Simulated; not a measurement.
The numbers below are computed, except where a source is named.
Neutral livermorium, 116 electrons, occupied as [Rn] 5f13 6d10 7s2 7p5 (a chosen configuration; the ground configuration is not known). Code: a radial shooting solver on a logarithmic mesh with Libxc functionals. Model: Dirac Kohn-Sham, PBE, spin-unpolarised, spherical densities, point nucleus; open shells fill j = l - 1/2 first.

Normalised radial functions P(r) = r R(r) (large component), r in bohr:

r,6d5/2
0.002538,0.0003
0.003496,0.0007
0.004814,0.0017
0.00663,0.0039
0.00913,0.0089
0.01257,0.0197
0.01731,0.0414
0.02404,0.0823
0.0331,0.1456
0.04558,0.2227
0.06277,0.2700
0.08645,0.2054
0.119,-0.0254
0.1639,-0.3036
0.2258,-0.3100
0.3134,0.1221
0.4316,0.5141
0.5944,0.2542
0.8186,-0.4926
1.127,-0.9696
1.552,-0.8521
2.138,-0.4601
2.944,-0.1602
4.087,-0.0327
5.628,-0.0037
7.751,-0.0002
10.67,0.0000

6d5/2: eigenvalue -27.255 eV, 3 radial nodes at r = 0.116, 0.291, 0.668 bohr, <r> = 1.41 bohr, 90 % of the charge inside 2.06 bohr.

Time and hardware: the run behind this took 0.32 s of wall time on one thread (processor not recorded).
